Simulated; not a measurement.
Species: W3+. Configuration: [Xe] 4f14 5d3. Method: scalar-relativistic Kohn-Sham, LDA (Slater exchange, Perdew-Wang correlation), spin-unpolarised, spherical densities, finite nucleus; Fermi nuclear charge, rms radius 5.3658 fm; computed with a radial shooting solver on a logarithmic mesh with Libxc functionals.

Normalised radial functions P(r) = r R(r), r in bohr:

r               4p       6s
0.0009197   0.0039   0.0244
0.001246    0.0065   0.0307
0.001689    0.0108   0.0382
0.002289    0.0179   0.0468
0.003103    0.0296   0.0562
0.004205    0.0487   0.0655
0.005699    0.0794   0.0732
0.007723    0.1274   0.0765
0.01047     0.1998   0.0717
0.01419     0.3021   0.0539
0.01923     0.4334   0.0194
0.02606     0.5744  -0.0309
0.03531     0.6724  -0.0857
0.04786     0.6338  -0.1187
0.06486     0.3518  -0.0943
0.0879     -0.1934   0.0040
0.1191     -0.7873   0.1295
0.1615     -0.9577   0.1644
0.2188     -0.3207   0.0208
0.2966      0.8503  -0.1960
0.4019      1.6385  -0.2158
0.5447      1.4742   0.0616
0.7382      0.7784   0.3585
1           0.2405   0.3077
1.356       0.0399  -0.1247
1.838       0.0030  -0.5961
2.491       0.0001  -0.7359
3.375       0.0000  -0.5039
4.574       0.0000  -0.1934
6.2         0.0000  -0.0372
8.402       0.0000  -0.0030

4p: eigenvalue -452.21 eV, 2 radial nodes at r = 0.0799, 0.239 bohr, <r> = 0.478 bohr, 90 % of the charge inside 0.695 bohr. 6s (empty): eigenvalue -28.644 eV, 5 radial nodes at r = 0.0218, 0.0871, 0.225, 0.517, 1.26 bohr, <r> = 2.58 bohr, 90 % of the charge inside 3.67 bohr.

Time and hardware: the run behind this took 0.14 s (wall time) on one thread of Arm Neoverse V2. The host was shared, so the time is rough.
